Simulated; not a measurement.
These are the eigenvalues of the occupied orbitals of an atom or ion with whole-number occupations (hartree). All-electron calculation, scalar-relativistic Kohn-Sham, PBE, spin-polarised, spherical densities, finite nucleus; Fermi nuclear charge, rms radius of each element as measured or else 0.836 A^(1/3) + 0.57 fm. Program: a radial shooting solver on a logarithmic mesh with Libxc functionals.

| orbital | eigenvalue |
|---|---|
| 1s up | -3429.687 |
| 1s down | -3429.687 |
| 2s up | -622.5389 |
| 2s down | -622.5286 |
| 2p up | -531.8831 |
| 2p down | -531.8745 |
| 3s up | -154.2826 |
| 3s down | -154.2783 |
| 3p up | -128.4581 |
| 3p down | -128.4534 |
| 3d up | -102.8665 |
| 3d down | -102.8588 |
| 4s up | -39.09201 |
| 4s down | -39.08223 |
| 4p up | -30.62438 |
| 4p down | -30.61530 |
| 4d up | -21.05339 |
| 4d down | -21.04278 |
| 4f up | -10.54597 |
| 4f down | -10.53300 |
| 5s up | -10.41950 |
| 5s down | -10.36352 |
| 5p up | -7.96496 |
| 5p down | -7.89948 |
| 5d up | -5.15065 |
| 5d down | -5.08101 |

Which element is it, and in what charge state? The configuration may be excited. Open shells, if any, are filled with parallel spins first.

Answer. Z = 84, polonium, charge +8: Po8+ in [Xe] 4f14 5d8. The list shows which subshells hold electrons but not how many an open one holds; the 1s level, -3429.7 hartree, gives Z - s = 82.8 by -(Z - s)^2/2, which with screening and relativity narrows Z to a few neighbours, and the depths of the outer levels then fix element, charge and occupations together.

Run time: the run behind this took 0.28 s (wall time) on one thread (processor not recorded).
